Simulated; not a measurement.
`C#CO[CH2][AlH][OH]` + `FBS` → `[OH][AlH][S]BF` + `C#COC`  (ligand exchange at the Al–C bond)

Computed with an electronic-structure code on PBE0-D4/def2-TZVP structures; ΔE is electronic, products minus reactants. CCSD(T)/CBS adds triple-zeta CCSD(T) − MP2 to the extrapolated MP2 energy (def2 sets, frozen cores). This one scheme is used for every species. Functionals use def2-TZVPP. Each species was taken in one conformer, which may not be the lowest. Close contacts that the SMILES don't draw, and that count in the energies: F···Al 2.04 Å in `[OH][AlH][S]BF`.

| level | ΔE (kJ/mol) |
| --- | --- |
| PBE | -105.9 |
| HF/def2-TZVPP | -127.1 |

What does CCSD(T)/CBS give? (Estimate.)

The calculation gave: -119.2 kJ/mol. The listed levels differ from it by 13.3, -7.9 kJ/mol.

Largest T1 diagnostic among the species: 0.014.

At CCSD(T), def2-SVP lies −10.2 kJ/mol from the extrapolated value and def2-TZVPP +3.6 kJ/mol. From r2SCAN to r2SCAN0 (25 % exact exchange), in def2-TZVPP and without D4, ΔE moves by −4.3 kJ/mol. In def2-TZVPP, CCSD(T) changes the Hartree–Fock value by +11.4 kJ/mol (the triples alone add +2.6 kJ/mol) and MP2 changes it by +5.2 kJ/mol.

CCSD(T)/CBS has its own doubt, a few kJ/mol and more with outer-core shells, so smaller differences from it don't rank the levels.

Wall times of runs on species here (5 to 11 atoms): PBE0-D4/def2-TZVPP single point (4 runs), 0.65 to 4.5 s each; PBE0-D4/def2-TZVP vibrational analysis (3 runs), 15 s to 2.9 min each. They ran on 2 to 4 threads of Arm Neoverse V1 (where recorded). Some hosts were shared with other jobs. The program was a development build.
